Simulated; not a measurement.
Coulomb parameter of the 5f shell of the curium ion Cm3+ in the model configuration [Rn] 5f6 6d1, as a second difference U = [E(n + 0.5) + E(n - 0.5) - 2 E(n)] / (0.5)^2 with all orbitals relaxed. "Bare": the charge of the atom changes with n. "Screened": the 6d shell takes up the change at fixed total charge, which measures U(5f,5f) + U(6d,6d) - 2 U(5f,6d). All-electron calculation, Dirac Kohn-Sham, PBE, spin-unpolarised, spherical densities, point nucleus; open shells are shared between the two j in proportion to 2j + 1. Program: a radial shooting solver on a logarithmic mesh with Libxc functionals.

| case | configuration | E - E(n) (eV) |
|---|---|---|
| start | [Rn] 5f6 6d1 | 0.000 |
| bare +0.5 | [Rn] 5f6.5 6d1 | -15.463 |
| bare -0.5 | [Rn] 5f5.5 6d1 | 19.208 |
| screened +0.5 | [Rn] 5f6.5 6d0.5 | -4.662 |
| screened -0.5 | [Rn] 5f5.5 6d1.5 | 5.350 |

U(bare) = 14.982 eV, U(screened by 6d) = 2.753 eV.

Run times: 5 timed runs behind this needed 0.25 s of wall time each, on one thread (processor not recorded).
